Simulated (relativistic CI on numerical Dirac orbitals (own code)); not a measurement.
## One change at a time: Cn CX

Base calculation: Dirac-Coulomb-Breit CI, orbitals from a KLI potential per configuration, a model potential for QED, unscaled Slater integrals.

Configurations in the expansion (outside the closed core 1s2): 2s, 2p, 3s, 3p, 3d, 4s, 4p, 4d, 4f, 5s, 5p, 5d, 5f, 5g. Levels of other configurations are missing.

Variants: (1) valence Slater integrals scaled by 0.9; (2) one mean potential for all configurations. Shifts of the energy above 2s 2S_1/2, in eV, for the lowest level and the first level of each name with at least 55 % of one term (blank where a level changes its place among those of its configuration and J or its character, or is not in the variant):

```
     Level     Base  Δ(1)  Δ(2)
 2s 2S_1/2      0.0   0.0   0.0
2p 2P°_1/2    293.4   0.0  +1.3
2p 2P°_3/2  11989.2   0.0  +0.7
 3s 2S_1/2  32021.5   0.0  -0.8
3p 2P°_1/2  32082.9   0.0  -0.5
3p 2P°_3/2  35580.7   0.0  -0.5
 3d 2D_3/2  35584.3   0.0  -1.1
 3d 2D_5/2  36322.8   0.0  -1.1
 4s 2S_1/2  42629.1   0.0  -1.0
4p 2P°_1/2  42651.3   0.0  -0.8
4p 2P°_3/2  44095.2   0.0  -0.9
 4d 2D_3/2  44097.3   0.0  -1.1
4f 2F°_5/2  44412.4   0.0  -1.1
 4d 2D_5/2  44413.2   0.0  -1.1
4f 2F°_7/2  44558.3   0.0  -1.1
 5s 2S_1/2  47309.0   0.0  -1.0
5p 2P°_1/2  47319.5   0.0  -0.9
5p 2P°_3/2  48043.4   0.0  -1.0
 5d 2D_3/2  48044.5   0.0  -1.1
5f 2F°_5/2  48206.1   0.0  -1.1
 5d 2D_5/2  48206.5   0.0  -1.1
 5g 2G_7/2  48281.3   0.0  -1.1
```

At this charge energies of transitions that change n are usually good to better than 1 %, and those within a shell (Δn = 0) to a few per cent.

Ionisation energy from the two ground configurations alone: base 54952.7 eV.

Time and hardware: 3 timed runs behind this took 0.95 to 1.1 s of wall time each, on one thread (processor not recorded).
